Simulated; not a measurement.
Species: BAsH₆, charge 0, singlet. BAsH6 (SMILES B.[AsH3]).
B3LYP-D3(BJ)/def2-TZVP minimum from the program:
```
As
H 1 1.5097
H 1 1.5097 2 98.47
H 1 1.5097 2 98.47 3 99.94
B 1 2.0909 2 119.01 3 -130.03
H 5 1.2021 1 102.07 2 -60.00
H 5 1.2021 6 115.75 1 109.90
H 5 1.2021 6 115.75 7 140.19
```
Charge 0, spin multiplicity 1.

Property: atomisation energy (electronic, to ground-state atoms), in kcal/mol. Radicals and triplets start from unrestricted determinants; spin-orbit coupling is neglected. Correlated methods leave the cores frozen (noble-gas shells, and filled d and f shells in the p block). No relativity. CBS(X,Y): correlation extrapolated as X^-3, Hartree-Fock from the larger set. A bracket is a step between two methods taken in the basis named. Where a partner has so few electrons that a lower coupled-cluster level is exact, that level stands in.

CCSD(T)/CBS(cc-pVTZ,cc-pVQZ) + [CCSDT(Q) - CCSD(T)]/cc-pVTZ gives 518.1 kcal/mol.

Task: What does PBE/def2-TZVPD give here, and how do the other levels compare?

Result: PBE gives 519.4 kcal/mol, 1.3 kcal/mol above it. Differences of the others: r2SCAN/def2-TZVPD 5.2; PBE0/def2-TZVPD -1.7; CCSD(T)/CBS(cc-pVTZ,cc-pVQZ) -0.3 kcal/mol.
